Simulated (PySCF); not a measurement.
## C₆H₁₂OSi: full NMR table

- Formula: C6H12OSi
- SMILES: C=CO[SiH2]C1CCC1
- InChI: InChI=1S/C6H12OSi/c1-2-7-8-6-4-3-5-6/h2,6H,1,3-5,8H2
- Point group of the computed structure: C1
- Degrees of unsaturation: 2
- Carbon signals: 5
- Proton signals: 9

Structure with atom numbers: `[CH2:1]=[CH:2][O:3][SiH2:4][CH:5]1[CH2:6][CH2:7][CH2:8]1`. Hydrogens are named by the atom that carries them. Ha(C1) is cis to O3; Ha(C6), Ha(C7), Ha(C8) are cis to Si4 on the ring; Hb(C1) is trans to O3; Hb(C6), Hb(C7), Hb(C8) are trans to Si4 on the ring.

- NMR shieldings at PBE0/pcSseg-1/GIAO
- structure optimised with PBE0-D3(BJ)/def2-SVP
- run in PySCF
- isolated molecule, one conformer, averaged over atoms made equivalent by symmetry, fast rotation or ring inversion, relativity neglected

Scale: TMS for 1H (31.27 ppm) and 13C (184.41 ppm) and 29Si (351.99 ppm); 17O (334.56 ppm) against H2O (reference shieldings calculated alike).

```tsv
carbon	δC, type	δH (multiplicity)	HMBC from (2–3 bonds)	span of the C tensor (ppm)
C1	94.2, CH2	Ha(C1) 4.41 (m); Hb(C1) 4.25 (m)	H(C2)	165
C2	158.5, CH	6.57 (m)	H(Si4), Ha(C1), Hb(C1)	189
C5	17.0, CH	1.79 (m)	H(Si4), Hb(C6)/Hb(C8), Ha(C7), Hb(C7), Ha(C6)/Ha(C8)	36
C6/C8	22.7, CH2	Hb(C6) 2.37 (m); Ha(C6) 1.72 (m)	H(Si4), Hb(C6)/Hb(C8), Ha(C7), Hb(C7), H(C5), Ha(C6)/Ha(C8)	31
C7	22.2, CH2	Ha(C7) 2.13 (m); Hb(C7) 1.82 (m)	Hb(C6)/Hb(C8), H(C5), Ha(C6)/Ha(C8)	33
```

Other nuclei:
```
 atoms  nucleus                           environment  δ (ppm)  σ (ppm)
H(Si4)       1H  hydrogen on a silicon bonded to C, O     4.90    26.37
   Si4     29Si           silicon bonded to C, O, 2 H    -17.4    369.4
    O3      17O                oxygen bonded to C, Si    119.5    215.1
```

1. Carbon types of the structure: 2 × CH, 4 × CH2, leaving 2 H on heteroatoms.
2. δC 158.5: alkene carbon bearing oxygen; an sp2 carbon further deshielded by the attached heteroatom.
3. δC 94.2: β carbon of an enol-ether or enamine type C=C; the O or N lone pair pushes π density onto this β carbon and shields it.
4. δC 22.7, 22.2: sp3 CH2 in a ring; saturated and bonded to C and H only.
5. δH 6.57: hydrogen on an alkene carbon bearing oxygen; a vinylic proton, deshielded by the sp2 carbon and the C=C anisotropy.
6. δH 4.41, 4.25: hydrogen on a β carbon of an enol-ether or enamine type C=C; lone-pair donation from O or N shields it, upfield of ordinary alkene protons.

Shifts are as computed. Against solution values, carbons near 30 ppm lie about +2 ppm off and those near 130 ppm about +5 ppm. Of 1309 compounds with measured shifts, 239 miss one by over three times the rms of a fit or turn the order of signals round; such compounds aren't used in these exercises. Experimental scales use liquid or dissolved standards, which lie at an offset from isolated H2O (liquid H2O: subtract about 36 ppm). Multiplicities follow the n + 1 count of equivalent neighbours, as no J values were calculated; m marks all less simple cases, F and P coupling included.

The PBE0/pcSseg-1 NMR shielding run behind this (20 atoms in its input) took 56 s of wall time on one thread of Arm Neoverse N1, with a peak memory of 0.95 GiB. The host was shared with other jobs.
